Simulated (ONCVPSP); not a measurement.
# thorium (Th): excitation energies, all-electron against ONCV

```json
{
 "Element": "thorium",
 "Generator": "ONCVPSP 4.0.1",
 "Type": "optimised norm-conserving Vanderbilt (ONCV)",
 "Functional": "PBEsol",
 "Relativity": "scalar-relativistic",
 "Frozen core": "[Xe] 4f14 5d10",
 "Valence charge": "12",
 "Reference configuration": "6s2 6p6 6d2 7s1.75 (charge +0.25)",
 "Partial waves": "6s+7s: rc 2.50 bohr, ncon 3, nbas 7, qcut 4.5 1/bohr, 2 projectors; 6p: rc 2.35 bohr, ncon 4, nbas 9, qcut 5.6 1/bohr, 2 projectors, debl 1.8 Ha; 6d: rc 2.65 bohr, ncon 5, nbas 9, qcut 3.8 1/bohr, 1 projector; f scattering state at 0.29 Ha: rc 2.55 bohr, ncon 5, nbas 8, qcut 4.9 1/bohr, 2 projectors, debl 2.7 Ha",
 "Local potential": "polynomial inside 1.70 bohr (lpopt 4, dvloc0 0 Ha)",
 "Core correction": "none"
}
```

In the f channel the program set the typed energies aside and used -0.193, 2.507 Ha.

Energies are relative to the spin-unpolarised reference configuration 6s2 6p6 6d2 7s1.75; without spin polarisation the order of configurations can differ from experiment.

| valence configuration | charge | ΔE all-electron (eV) | error AE − PS (meV) |
| --- | --- | --- | --- |
| 6s2 6p6 6d2 7s2 | 0 | -1.262 | +0.4 |
| 6s2 6p6 6d2 7s1 | +1 | 5.668 | -2.6 |
| 6s2 6p6 6d2 7s0 | +2 | 17.872 | -11 |
| 5f1 6s2 6p6 6d2 7s0 | +1 | 6.724 | +216 |

Note: no bound ghost flagged; GHOST(+) flagged for s at 60.8 eV.

The ONCVPSP run behind this needed 8.1 s on one thread (processor not recorded).
